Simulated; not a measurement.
C$_{5}$H$_{12}$B, charge +1, triplet, geometry from GFN2-xTB of the parent state (a state made from the parent by changing its charge; the spin is typed, not shown lowest); MP2/STO-3G.

The input:
Input:
```yaml
crystal:
  periodic: [false, false, false]
  atoms:
    - {symbol: C, position_ang: [0.10409044, 0.61883245, -1.64324579]}
    - {symbol: B, position_ang: [-0.03673243, 0.38608715, -0.17644443]}
    - {symbol: C, position_ang: [1.17071369, -0.05286652, 0.76868788]}
    - {symbol: C, position_ang: [2.47588794, -0.45167808, 0.08272398]}
    - {symbol: C, position_ang: [-1.47518250, 0.54910000, 0.51736773]}
    - {symbol: C, position_ang: [-2.26454479, -0.75107039, 0.31908363]}
    - {symbol: H, position_ang: [1.02173887, 0.92503159, -2.12099606]}
    - {symbol: H, position_ang: [-0.71577674, 0.52662001, -2.33942613]}
    - {symbol: H, position_ang: [0.85502393, -0.87237012, 1.42010092]}
    - {symbol: H, position_ang: [1.37138162, 0.78743792, 1.44263178]}
    - {symbol: H, position_ang: [2.31780254, -1.30165364, -0.57736087]}
    - {symbol: H, position_ang: [2.86634279, 0.37195802, -0.51033938]}
    - {symbol: H, position_ang: [3.23185633, -0.72767288, 0.81696201]}
    - {symbol: H, position_ang: [-1.39105397, 0.74477089, 1.58736705]}
    - {symbol: H, position_ang: [-2.05247428, 1.36841118, 0.08569121]}
    - {symbol: H, position_ang: [-2.39018860, -0.96776359, -0.73921279]}
    - {symbol: H, position_ang: [-1.74473043, -1.58928146, 0.77759154]}
    - {symbol: H, position_ang: [-3.25204853, -0.66982835, 0.77150825]}
basis:
  gaussian:
    orbitals: STO-3G
total_charge: 1
magnetization: {spin_polarized: true, initial_magnetization: 2}
correlation: {method: mp2}
```

Problem. Predict the main parts of the log of this run.

Solution. 
```
Functional definition: HF
581 factors; integrals over basis functions are off by at most 9.7e-5 eV
mean field evaluation 1: about -5931.7902 eV, gradient 1.2e1 eV
mean field evaluation 2: about -5932.0795 eV, gradient 1.2e1 eV
mean field evaluation 4: about -5933.5182 eV, gradient 1.2e0 eV
mean field evaluation 8: about -5933.5599 eV, gradient 1.0e-1 eV
mean field evaluation 16: about -5933.4132 eV, gradient 9.4e-1 eV
mean field -5933.56002880 eV, -218.0543091470 hartree, gradient 2.1e-6 eV, S^2 2.016211; 3 other end points of the search recorded, 0 dependent functions left out
6 core orbitals not correlated
reference -5933.56002880 eV, -218.0543091470 hartree; 18, 16 occupied and 18, 20 virtual orbitals, 581 factors
second order -7.65800900 eV of doubles, -0.00000000 eV of singles
Total energy: -5941.21803780 eV, -218.3357357869 hartree
```
